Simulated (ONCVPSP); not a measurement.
## PBEsol ONCV dataset for Nb (Z = 41), scalar-relativistic all-electron reference.

- Element: Nb
- Generator: ONCVPSP 4.0.1
- Type: optimised norm-conserving Vanderbilt (ONCV)
- Functional: PBEsol
- Relativity: scalar-relativistic
- Frozen core: [Ar] 3d10
- Valence charge: 13
- Reference configuration: 4s2 4p6 4d4 5s1
- Partial waves: 4s+5s: rc 1.95 bohr, ncon 3, nbas 7, qcut 6.6 1/bohr, 2 projectors; 4p: rc 2.15 bohr, ncon 4, nbas 8, qcut 7.9 1/bohr, 2 projectors, debl 2.3 Ha; 4d: rc 2.75 bohr, ncon 4, nbas 9, qcut 5.9 1/bohr, 1 projector
- Local potential: polynomial inside 1.95 bohr (lpopt 1, dvloc0 -1 Ha)
- Core correction: polynomial model core, fcfact 0.2

All-electron outer shells of the reference configuration (PBEsol, scalar-relativistic, ld1.x):

| shell | level (eV) | outermost node (bohr) | outermost maximum (bohr) |
| --- | --- | --- | --- |
| 3d | -196.29 | – | 0.33 |
| 4s | -58.35 | 0.53 | 1.04 |
| 4p | -34.49 | 0.54 | 1.12 |
| 5s | -4.01 | 1.41 | 3.08 |
| 4d | -3.06 | 0.55 | 1.51 |

(1) Estimate the cutoffs (Ha) at which the residual kinetic energy of the hardest occupied pseudo-wave falls to 1 and 0.1 mHa per electron.

(2) Does the potential have ghost states?

Results:

(1) 14 Ha and 16 Ha.

(2) No bound ghost flagged; no localised positive-energy state flagged.

Its largest configuration-test error is -6.0 meV (4s2 4p6 4d3 5s0). 1 of 4 tests not solved or not reliable.

Time and hardware: the ONCVPSP run behind this took 2.9 s on one thread (processor not recorded).
